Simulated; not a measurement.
Results of a calculation; reference values are marked as such.
All-electron atom: Bh+ in [Rn] 5f14 6d4 7s2.

Code: a radial shooting solver on a logarithmic mesh with Libxc functionals. Model: scalar-relativistic Kohn-Sham, PBEsol, spin-polarised, spherical densities, finite nucleus; open shells are filled with parallel spins first (spin-orbit coupling, left out, can overturn this in heavy ions); Fermi nuclear charge, rms radius 5.97 fm (estimated from 0.836 A^(1/3) + 0.57 fm); hard spherical wall at 12 bohr.

Energy parts (eV):
total: -1128463.74
kinetic: 1439009.14
electron-nucleus: -2957952.46
Hartree: 407236.20
exchange-correlation: -16756.62

Orbitals (lengths in bohr, moments of r in powers of bohr):
| orbital | occ. | eigenvalue (eV) | <r^4> |
|---|---|---|---|
| 1s up | 1 | -169820.9 | 8.315e-08 |
| 1s down | 1 | -169820.9 | 8.315e-08 |
| 2s up | 1 | -33815.95 | 0.00001045 |
| 2s down | 1 | -33815.86 | 0.00001045 |
| 2p up | 3 | -26216.95 | 0.00001161 |
| 2p down | 3 | -26216.86 | 0.00001161 |
| 3s up | 1 | -8946.427 | 0.0003693 |
| 3s down | 1 | -8946.393 | 0.0003693 |
| 3p up | 3 | -6903.684 | 0.0005121 |
| 3p down | 3 | -6903.649 | 0.0005121 |
| 3d up | 5 | -5537.547 | 0.0004076 |
| 3d down | 5 | -5537.482 | 0.0004076 |
| 4s up | 1 | -2488.654 | 0.006977 |
| 4s down | 1 | -2488.577 | 0.006977 |
| 4p up | 3 | -1826.125 | 0.01078 |
| 4p down | 3 | -1826.054 | 0.01077 |
| 4d up | 5 | -1305.734 | 0.01313 |
| 4d down | 5 | -1305.649 | 0.01312 |
| 4f up | 7 | -803.9331 | 0.01240 |
| 4f down | 7 | -803.8535 | 0.01240 |
| 5s up | 1 | -617.3009 | 0.1055 |
| 5s down | 1 | -617.1183 | 0.1055 |
| 5p up | 3 | -399.8328 | 0.1872 |
| 5p down | 3 | -399.6738 | 0.1872 |
| 5d up | 5 | -214.9851 | 0.3384 |
| 5d down | 5 | -214.8232 | 0.3371 |
| 5f up | 7 | -45.8195 | 1.221 |
| 5f down | 7 | -45.3745 | 1.167 |
| 6s up | 1 | -107.4202 | 2.181 |
| 6s down | 1 | -106.5175 | 2.129 |
| 6p up | 3 | -53.9008 | 5.848 |
| 6p down | 3 | -52.1443 | 5.663 |
| 6d up | 4 | -13.9645 | 39.04 |
| 6d down | 0 | -11.6069 | 46.41 |
| 6f up | 0 | -0.1229 | 2947 |
| 6f down | 0 | 0.0610 | 3294 |
| 7s up | 1 | -15.7584 | 91.37 |
| 7s down | 1 | -13.7792 | 108.8 |
| 7p up | 0 | -7.3670 | 386.8 |
| 7p down | 0 | -6.3843 | 502.2 |
| 7d up | 0 | -1.9556 | 2354 |
| 7d down | 0 | -1.7074 | 2628 |

The highest occupied level is 7s down at -13.779 eV. Summed over all electrons, <r^2> = 71.68 bohr^2, which gives a Langevin (diamagnetic) susceptibility term of -56.8 x 10^-6 cm^3/mol. Spin moment in Bohr magnetons: 4.

The calculation behind this took 0.38 s of wall time on one thread (processor not recorded).
